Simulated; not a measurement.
Reactions of C₃H₁₀AlN, SMILES `CC(C)[NH][AlH2]`.

Gas-phase electronic energies from the program, PBE0-D4/def2-TZVP geometries. CCSD(T)/CBS is the MP2 limit (def2-TZVPP, def2-QZVPP) plus CCSD(T) − MP2 in def2-TZVPP, frozen cores. This one scheme is used for every species. def2 core potentials past Kr. For I outer-core shells are correlated without core-valence functions, which leaves a few kJ/mol of doubt a bond. Each species was taken in one conformer, which may not be the lowest.

**Question.** Order these by ΔE at CCSD(T)/CBS, lowest first. (An estimate is asked.)
A. `CC(C)[NH][AlH2]` + `C=C(C)I` → `C/C=C(\C)I` + `CC[NH][AlH2]`
B. `CC(C)[NH][AlH2]` + `[SiH3]N[SiH3]` → `[AlH2][N]([SiH3])[SiH3]` + `CC(C)N`
C. `CC(C)[NH][AlH2]` + HCl → `CC(C)Cl` + `[NH2][AlH2]`
D. `CC(C)[NH][AlH2]` → `CN(C)[CH2][AlH2]`
E. `CC(C)[NH][AlH2]` + `O[SiH2]O` → `O[SiH](O)[AlH2]` + `CC(C)N`

**Answer.** C (-18.9 kJ/mol), B (-10.1 kJ/mol), A (+5.7 kJ/mol), E (+126.1 kJ/mol), D (+181.9 kJ/mol).

Largest T1 diagnostic: 0.013, for `O[SiH](O)[AlH2]`.

Wall times of runs on species here: PBE0-D4/def2-TZVP vibrational analysis (12 runs), 1.5 s to 5.3 min each. They ran on 2 to 4 threads of various AMD EPYC, Arm Neoverse and Intel Xeon processors (where recorded). Some shared hosts; development build.
